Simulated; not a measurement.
Reactions of CH₆ClFSi₂, SMILES `C[Si](F)([SiH3])Cl`.

Computed with an electronic-structure code on PBE0-D4/def2-TZVP structures; ΔE is electronic, products minus reactants. CCSD(T)/CBS is the MP2 limit (def2-TZVPP, def2-QZVPP) plus CCSD(T) − MP2 in def2-TZVPP, frozen cores. This one scheme is used for every species. Functionals use def2-TZVPP. Triplets are unrestricted, without spin–orbit coupling. def2 core potentials past Kr. For In outer-core shells are correlated without core-valence functions, which leaves a few kJ/mol of doubt a bond. One conformer a species, not always the lowest.

```
                                                                                         reaction  HF/CBS(def2) (eV)  r2SCAN-D4 (eV)  PBE-D4 (eV)
                                                       `C[Si](F)([SiH3])Cl` → `FC[SiH]([SiH3])Cl`               2.69            2.71         2.55
                                                       `C[Si](F)([SiH3])Cl` → `C[SiH](Cl)[SiH2]F`               0.19            0.28         0.27
`C[Si](F)([SiH3])Cl` + `[OH][In]([SH])[O][SiH3]` → `C[O][In]([SH])[O][SiH3]` + `F[SiH]([SiH3])Cl`               1.06            1.27         1.24
                                                        `C[Si](F)([SiH3])Cl` → `F[SiH2]C[SiH2]Cl`              -0.08            0.12         0.21
                                         `C[Si](F)([SiH3])Cl` + HCl → `C[Si]([SiH3])(Cl)Cl` + H–F               0.57            0.42         0.32
                                              `C[Si](F)([SiH3])Cl` + H₂ → `C[SiH](F)[SiH3]` + HCl               0.80            1.03         0.98
                                `C[Si](F)([SiH3])Cl` + `[AlH3]` → `C[Si]([AlH2])([SiH3])Cl` + H–F               1.79            1.45         1.20
                                           `C[Si](F)([SiH3])Cl` + H₂S → `C[Si](F)([SiH3])S` + HCl               0.54            0.41         0.35
                                                  `C[Si](F)([SiH3])Cl` → `C[SiH](F)Cl` + `[SiH2]`               2.08            2.63         2.56
                                    `C[Si](F)([SiH3])Cl` → `[CH2]` (triplet) + `F[SiH]([SiH3])Cl`               3.50            4.91         5.18
```

(1) Give the CCSD(T)/CBS values in the same order. (An estimate is asked.)

Largest T1 diagnostic: 0.016, for `[OH][In]([SH])[O][SiH3]`.

Answers

(1) Computed: 2.73, 0.24, 1.26, 0.02, 0.36, 0.97, 1.39, 0.41, 2.38, 5.10 eV.

Wall times of runs on species here (2 to 13 atoms): PBE-D4/def2-TZVPP single point (19 runs), 0.1 to 12 s each on 2 to 4 threads, plus one NVIDIA H100 GPU for one of the runs; PBE0-D4/def2-TZVPP single point (19 runs), 0.05 to 12 s each on 2 to 4 threads, plus one NVIDIA H100 GPU for one of the runs; MP2/def2-QZVPP single point (12 runs), 8 to 36 s each on 2 to 4 threads, plus one NVIDIA H100 GPU for one of the runs; PBE0-D4/def2-TZVP vibrational analysis (16 runs), 0.15 s to 3.8 min each on 2 to 4 threads, plus one NVIDIA H100 GPU for one of the runs. They ran on various AMD EPYC, Arm Neoverse and Intel Xeon processors (where recorded). Some hosts and some GPUs were shared, and the program was a development build.
